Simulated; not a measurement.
C3H9AlO3⁺, that is Al(OMe)3 with one electron fewer. Charge 1, multiplicity 2. Geometry PBE0-D4/def2-SVP, that of the neutral singlet; atoms count from 1.

Cartesian coordinates in Å:
```
Al 0.000 0.001 -0.002
O -0.042 0.885 -1.438
C -0.084 2.218 -1.823
H -0.054 2.916 -0.966
H -1.006 2.432 -2.394
H 0.770 2.461 -2.480
O 0.042 -1.683 -0.049
C 0.056 -2.690 -1.005
H 0.028 -2.302 -2.040
H -0.811 -3.362 -0.877
H 0.966 -3.309 -0.907
O -0.001 0.803 1.481
C 0.028 0.471 2.829
H -0.852 0.889 3.351
H 0.926 0.891 3.316
H 0.032 -0.620 3.005
```

Question: Estimate the Mulliken populations from the PBE0/def2-TZVP orbitals of the program.

Answer: 
```
atom  charge (e)  spin (α − β)
 Al1        0.66         -0.04
  O2       -0.21          0.21
  C3       -0.22          0.02
  H4        0.15          0.00
  H5        0.18          0.03
  H6        0.18          0.03
  O7       -0.22          0.20
  C8       -0.23          0.02
  H9        0.16          0.00
 H10        0.18          0.04
 H11        0.18          0.04
 O12       -0.16          0.35
 C13       -0.23          0.01
 H14        0.20          0.05
 H15        0.20          0.05
 H16        0.17          0.00
```
Mulliken values depend strongly on the basis.

Question: Where does the spin sit?

Answer: Summed by element: Al -0.04, O 0.76, C 0.05, H 0.23, of 1 unpaired in all. Largest on single atoms: O12 0.35, O2 0.21, O7 0.20.

Question: And the Mayer bond orders between heavy atoms (over 0.3)?

Answer: Al1–O2 1.18 (1.69 Å); Al1–O7 1.18 (1.69 Å); Al1–O12 1.12 (1.69 Å); O2–C3 0.95 (1.39 Å); O7–C8 0.94 (1.39 Å); O12–C13 0.96 (1.39 Å).
